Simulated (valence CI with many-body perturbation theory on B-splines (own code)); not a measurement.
# Bh XCIII: calculated level list

Calculated by configuration interaction combined with many-body perturbation theory (CI+MBPT): five valence electrons over a frozen Dirac-Fock core [Ne], radial functions for each j: 9 s, 9 p, 8 d, 6 f, 3 g, 1 h, with the one-electron correlation potential Σ1, the two-electron term Σ2, the three-electron term Σ3, Breit, model QED; selected CI, second order for the rest (own B-spline code, finite nucleus).

No measured spectrum was set against this ion. As an estimate, large intervals hold to a few tenths of a per cent, small ones and those within an open d or f shell to about a per cent. Among the levels kept, up to 620 cm⁻¹ of a level comes from second order outside the variational space, and about a tenth of that is noise between levels of different J, which matters for small intervals.

Levels 46 to 53 of 53, with energies above the lowest level, (3s^2 3p1/2^2 3p3/2) J=3/2. "Leading %" is the weight of the configuration and term that name the level; weights of strongly mixed levels are sums over their largest components and can fall short. In the jj column 3d3/2^4 stands for four electrons in 3d with j = 3/2. Lifetimes count E1, E2, E3, M1 and M2 decay at the calculated energies, and are blank where another channel may lead or the interval is too uncertain; long ones can be off by a factor of two.

```json
{"No.": "46", "Configuration": "3s 3p3 3d", "Term": "2P°", "J": "3/2", "E (Ry)": "256.95", "Leading %": "25", "Lifetime": "62.0 fs", "Second component": "10 % 3s 3p3 3d 4P°", "Leading jj": "3s 3p1/2^2 3p3/2 3d5/2 (76 %)"}
{"No.": "47", "Configuration": "3s2 3p 3d2", "Term": "2F°", "J": "5/2", "E (Ry)": "257.12", "Leading %": "11", "Lifetime": "101 fs", "Second component": "11 % 3s2 3p 3d2 2D°", "Leading jj": "3s^2 3p1/2 3d3/2 3d5/2 (53 %)"}
{"No.": "48", "Configuration": "3s2 3p 3d2", "Term": "4D°", "J": "3/2", "E (Ry)": "257.26", "Leading %": "43", "Lifetime": "193 fs", "Second component": "18 % 3s2 3p 3d2 2D°", "Leading jj": "3s^2 3p1/2 3d3/2 3d5/2 (95 %)"}
{"No.": "49", "Configuration": "3s2 3p 3d2", "Term": "2H°", "J": "9/2", "E (Ry)": "257.53", "Leading %": "56", "Lifetime": "410 fs", "Second component": "30 % 3s2 3p 3d2 2G°", "Leading jj": "3s^2 3p1/2 3d3/2 3d5/2 (99 %)"}
{"No.": "50", "Configuration": "3s2 3p 3d2", "Term": "4P°", "J": "1/2", "E (Ry)": "257.79", "Leading %": "38", "Lifetime": "339 fs", "Second component": "23 % 3s2 3p 3d2 4D°", "Leading jj": "3s^2 3p1/2 3d3/2 3d5/2 (78 %)"}
{"No.": "51", "Configuration": "3s2 3p 3d2", "Term": "4D°", "J": "5/2", "E (Ry)": "262.87", "Leading %": "13", "Lifetime": "5.14 fs", "Second component": "12 % 3s2 3p 3d2 4F°", "Leading jj": "3s^2 3p1/2 3d3/2 3d5/2 (66 %)"}
{"No.": "52", "Configuration": "3s2 3p 3d2", "Term": "2F°", "J": "7/2", "E (Ry)": "262.95", "Leading %": "40", "Lifetime": "5.92 fs", "Second component": "23 % 3s2 3p 3d2 2G°", "Leading jj": "3s^2 3p1/2 3d3/2 3d5/2 (80 %)"}
{"No.": "53", "Configuration": "3s2 3p 3d2", "Term": "2P°", "J": "3/2", "E (Ry)": "263.89", "Leading %": "22", "Lifetime": "5.18 fs", "Second component": "16 % 3s2 3p 3d2 4D°", "Leading jj": "3s^2 3p1/2 3d3/2 3d5/2 (74 %)"}
```

Timing: the calculation behind this took 2.8 min on one thread of Arm Neoverse V1. The host was shared, so the time is rough.
